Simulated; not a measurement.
Reactions of CH₈AlBOSi, SMILES `CO[B]([AlH2])[SiH3]`.

Gas-phase electronic energies from the program, PBE0-D4/def2-TZVP geometries. CCSD(T)/CBS adds triple-zeta CCSD(T) − MP2 to the extrapolated MP2 energy (def2 sets, frozen cores). This one scheme is used for every species. Double bonds are as drawn, so ΔE can hold a change between cis and trans. Functionals use def2-TZVPP. B3LYP here is the variant with VWN-RPA as its local correlation; programs differ in this. Elements past krypton have def2 core potentials. For I outer-core shells are correlated without core-valence functions, which leaves a few kJ/mol of doubt a bond. Each species was taken in one conformer, which may not be the lowest.

| reaction | MP2/CBS(def2) (kcal/mol) | CCSD/CBS(def2) (kcal/mol) | B3LYP-D4 (kcal/mol) | CCSD(T)/CBS(def2) (kcal/mol) |
| --- | --- | --- | --- | --- |
| `CO[B]([AlH2])[SiH3]` + NH₃ → `COB(N)[SiH3]` + `[AlH3]` | -36.6 | -35.3 | -35.6 | -34.6 |
| `CO[B]([AlH2])[SiH3]` + HCl → `COB([SiH3])Cl` + `[AlH3]` | -35.0 | -32.4 | -32.1 | -32.2 |
| `CO[B]([AlH2])[SiH3]` + `BBO` → `BB[O][AlH2]` + `COB[SiH3]` | -45.1 | -43.8 | -43.1 | -42.8 |
| `CO[B]([AlH2])[SiH3]` + `C[SiH](O)P` → `O[SiH]([SiH3])P` + `CO[B](C)[AlH2]` | -3.5 | -3.9 | -4.1 | -3.6 |
| `CO[B]([AlH2])[SiH3]` + `O/C=C\I` → `O/C=[CH]\[AlH2]` + `COB([SiH3])I` | -44.2 | -41.3 | -40.5 | -41.1 |
| `CO[B]([AlH2])[SiH3]` → `[CH3][Al]([SiH3])[BH]O` | -29.7 | -28.4 | -25.5 | -28.5 |

Largest T1 diagnostic: 0.015, for `CO[B]([AlH2])[SiH3]`.

Wall-clock times of runs on species here (2 to 13 atoms): PBE0-D4/def2-TZVPP single point (16 runs), 0.2 to 4.3 s each; PBE0-D4/def2-TZVP vibrational analysis (9 runs), 1.5 s to 4.4 min each. They ran on 2 to 4 threads of various AMD EPYC, Arm Neoverse and Intel Xeon processors (where recorded). Some hosts were shared, so the times are rough. The program was a development build.
